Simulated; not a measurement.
Results of a calculation; reference values are marked as such.
Tm4+, configuration [Xe] 4f11. Code: a radial shooting solver on a logarithmic mesh with Libxc functionals. Model: scalar-relativistic Kohn-Sham, r2SCAN, spin-polarised, spherical densities, finite nucleus; open shells are filled with parallel spins first (spin-orbit coupling, left out, can overturn this in heavy ions); meta-GGA in the generalised Kohn-Sham scheme; Fermi nuclear charge, rms radius 5.2256 fm.

Local quantities along the radius. ELF = 1/(1 + alpha^2) is the electron localisation function; alpha = (tau - tau_W)/tau_unif compares the Pauli kinetic energy density with that of the uniform gas (summed over spins); s = |grad rho|/(2 (3 pi^2)^(1/3) rho^(4/3)) is the reduced gradient; r v_xc is r times the local exchange-correlation potential of spin up (hartree bohr, multiplicative part alone). tau is taken from the large components.

r (bohr)     ELF    alpha       s    r v_xc
0.0009677  0.999  0.02363  0.8765   -0.1295
0.001291   0.999  0.02466  0.7625   -0.1507
0.001708   0.999  0.02647  0.6812   -0.1779
0.002278   0.999  0.02957  0.6226   -0.2137
0.003038   0.999  0.03465  0.5855   -0.2582
0.004052   0.998  0.04309  0.5677   -0.3120
0.005404   0.997  0.05778  0.5681   -0.3747
0.00715    0.993  0.08411  0.5864   -0.4434
0.009537   0.981   0.1387  0.6244   -0.5209
0.01272    0.936   0.2606  0.6784   -0.6047
0.01696    0.771   0.5451  0.7234   -0.6523
0.02263    0.458    1.089  0.6762   -0.5720
0.03018    0.330    1.425  0.4608   -0.6933
0.03993    0.494    1.013  0.2898   -0.8222
0.05326    0.716   0.6299  0.3196    -1.022
0.07103    0.701   0.6538  0.4445    -1.093
0.09474    0.419    1.177  0.4682    -1.017
0.1264     0.396    1.235  0.2460    -1.107
0.1672     0.685   0.6776  0.2641    -1.466
0.223      0.668   0.7056  0.4922    -1.432
0.2974     0.256    1.704  0.4667    -1.210
0.3967     0.516   0.9681  0.1562    -1.545
0.5291     0.715   0.6316  0.3564    -1.743
0.7        0.502   0.9959  0.5759    -1.503
0.9337     0.340    1.392  0.5475    -1.327
1.245      0.573   0.8626  0.5982    -1.330
1.661      0.612   0.7965   1.080    -1.113
2.215      0.278    1.612   2.402   -0.5212
2.931      0.022    6.631   6.662   -0.2448
3.909      0.000    66.22   26.86  -0.08689

On this mesh the ELF has minima near r = 0.030, 0.11, 0.30, 0.93 bohr, which separate the shells, and maxima near 0.062 (0.74), 0.19 (0.74), 0.53 (0.71), 1.4 (0.64).

Run time: the calculation behind this took 0.3 s (wall time) on one thread (processor not recorded).
